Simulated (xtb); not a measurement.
Intended: C$_{2}$H$_{4}$NO, charge -1, singlet, geometry from GFN2-xTB (a state made from the parent by changing its charge), atoms displaced at random by about 0.06 Å a coordinate, GFN2-xTB (xtb 6.7.1).

xtb was given this input:
```
$ xtb mol.xyz --gfn 2 --chrg -1 --uhf 0 --opt --iterations 3 --json

# file mol.xyz
8

C     -1.44940108    -0.14857370    -0.12555235
N     -0.11807296    -0.39961318    -0.77320990
C      0.79329217     0.09036172    -0.28873243
O      1.05321510     0.58761232     0.81234000
H     -2.15017400     0.33142453    -0.61298676
H     -1.91994562    -1.10262049     0.16294895
H     -1.24861328     0.26950661     1.08426239
H      1.78921496    -0.16711140    -0.88868296
```

What the program printed (banner, timings and long lists left out):

```
          :  Broyden damping             0.4000000          :
          :  net charge                         -1          :
          :  unpaired electrons                  0          :
          ...................................................

 iter      E             dE          RMSdq      gap      omega  full diag
   1    -13.5704669 -0.135705E+02  0.494E+00    7.02       0.0  T
   2    -13.6322136 -0.617467E-01  0.225E+00    6.31       1.0  T
   3    -13.6329954 -0.781836E-03  0.120E+00    6.36       1.0  T

   *** convergence criteria cannot be satisfied within 3 iterations ***

         #    Occupation            Energy/Eh            Energy/eV
      -------------------------------------------------------------
         1        2.0000           -0.4378183             -11.9136
       ...           ...                  ...                  ...
         6        2.0000           -0.2973217              -8.0905
         7        2.0000           -0.2761768              -7.5152
         8        2.0000           -0.2662368              -7.2447
         9        2.0000           -0.2518051              -6.8520
        10        2.0000           -0.1579708              -4.2986
ERROR STOP

Error termination. Backtrace:
        11        2.0000           -0.1462870              -3.9807
        12        2.0000           -0.1359740              -3.7000 (HOMO)
        13                          0.0977499               2.6599 (LUMO)
        14                          0.1495862               4.0704
        15                          0.2026043               5.5131
        16                          0.3514815               9.5643
        17                          0.3880094              10.5583
       ...                                ...                  ...
        20                          1.3273010              36.1177
      -------------------------------------------------------------
                  HL-Gap            0.2337240 Eh            6.3600 eV
             Fermi-level           -0.0191121 Eh           -0.5201 eV

########################################################################
[ERROR] Program stopped due to fatal error
-3- Single point calculation terminated
-2- xtb_calculator_singlepoint: Electronic structure method terminated
-1- scf: Self consistent charge iterator did not converge
########################################################################

abnormal termination of xtb
```

Find the mistake and give the fix.

--iterations 3 is too few SCF cycles. The run doesn't converge: `-1- scf: Self consistent charge iterator did not converge`. Mend: leave the default.
```diff
-$ xtb mol.xyz --gfn 2 --chrg -1 --uhf 0 --opt --iterations 3 --json
+$ xtb mol.xyz --gfn 2 --chrg -1 --uhf 0 --opt --json
```
The mended run converges to -13.49632 Eh.
